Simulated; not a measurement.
Cost and result for the atomization energy of C$_{4}$H$_{10}$O$_{3}$, SMILES `COC(OC)OC` (17 atoms, 16 bonds).

Z-matrix (Å, degrees):
```
C
O 1 1.409
H 1 1.093 2 111.6
H 1 1.098 2 111.0 3 121.7
H 1 1.089 2 106.8 3 -119.8
C 2 1.377 1 113.9 3 -67.3
O 6 1.375 2 109.7 1 -171.9
O 6 1.397 2 107.8 1 64.7
H 6 1.104 2 111.4 1 -55.4
C 7 1.418 6 115.0 2 -57.2
C 8 1.408 6 113.2 2 -170.3
H 10 1.092 7 111.1 6 69.2
H 10 1.089 7 106.1 6 -171.7
H 10 1.093 7 111.3 6 -52.7
H 11 1.098 8 111.2 6 56.8
H 11 1.089 8 107.0 6 175.7
H 11 1.095 8 111.7 6 -64.6
```

Total charge 0; spin multiplicity 1. The geometry is a stationary point of PBE0-D4/def2-TZVP. It is one conformer, not always the lowest. Program: an electronic-structure code. All runs use 2 threads of an AMD EPYC 7R13 on a shared host and a share of an NVIDIA H100 80 GB. Times are those of one run each, without the atoms' runs, and a repeat can differ threefold. Electronic energies, without spin–orbit coupling; frozen cores. CCSD(T)/CBS adds CCSD(T) − MP2 in def2-TZVPP to the MP2 limit, and its time is that of the two runs behind it. T1 = 0.011. B3LYP takes the VWN-RPA correlation (the form of Gaussian; ORCA's B3LYP/G).

CCSD(T)/CBS is a level of theory with its own doubt, some kJ/mol a heavy atom from the limit and from the frozen cores, so smaller differences don't rank the functionals.

| level | functions | wall time |
| --- | --- | --- |
| revPBE-D4/def2-TZVPP | 357 | 4.3 s |
| LDA (SPW92)/def2-TZVPP | 357 | 4.8 s |
| ωB97X-V/def2-TZVPP | 357 | 4.9 s |
| PBE-D4/def2-TZVPP (with forces) | 357 | 5.5 s |
| r2SCAN-D4/def2-TZVPP (with forces) | 357 | 6 s |
| CAM-B3LYP-D4/def2-TZVPP | 357 | 6.5 s |
| CCSD(T)/def2-SVP | 148 | 6.5 s |
| r2SCANh-D4/def2-TZVPP | 357 | 7 s |
| B97M-V/def2-TZVPP | 357 | 7 s |
| B3LYP-D4/def2-TZVPP (with forces) | 357 | 7 s |
| MP2/def2-QZVPP | 699 | 11 s |
| CCSD(T)/def2-TZVPP | 357 | 23 s |
| CCSD(T)/CBS(def2) | – | 33 s |

What atomization energy does each give, and how far from CCSD(T)/CBS? (Estimate.)

Computed: 
```csv
level,atomization (kJ/mol),difference from CCSD(T)/CBS,per bond
revPBE-D4/def2-TZVPP,6608.0,-19.7,-1.2
LDA (SPW92)/def2-TZVPP,7706.8,1079.1,67.4
ωB97X-V/def2-TZVPP,6640.4,12.7,0.8
PBE-D4/def2-TZVPP (with forces),6792.0,164.3,10.3
r2SCAN-D4/def2-TZVPP (with forces),6642.2,14.5,0.9
CAM-B3LYP-D4/def2-TZVPP,6667.2,39.5,2.5
CCSD(T)/def2-SVP,6323.6,-304.1,-19.0
r2SCANh-D4/def2-TZVPP,6593.6,-34.1,-2.1
B97M-V/def2-TZVPP,6618.6,-9.1,-0.6
B3LYP-D4/def2-TZVPP (with forces),6619.7,-8.0,-0.5
MP2/def2-QZVPP,6677.1,49.4,3.1
CCSD(T)/def2-TZVPP,6464.3,-163.4,-10.2
CCSD(T)/CBS(def2),6627.7,0.0,0.0
```

Leaving LDA and LC-ωPBE aside and taking each functional with its dispersion term where it has one, the values, not all of them listed here, spread over 400.4 kJ/mol, from BHLYP-D4 to PBE-D4. LDA lies +946.4 kJ/mol from PBE without D4, its usual overbinding. From BLYP to BHLYP (50 % exact exchange), in def2-TZVPP and without D4, the atomization energy moves by −198.2 kJ/mol: exact exchange takes away binding that semilocal exchange gives to molecules. At CCSD(T), def2-SVP lies −304.1 kJ/mol from the extrapolated value and def2-TZVPP −163.4 kJ/mol: correlation converges slowly with the basis, and small sets miss more of it in the bonded molecule than in its fragments.
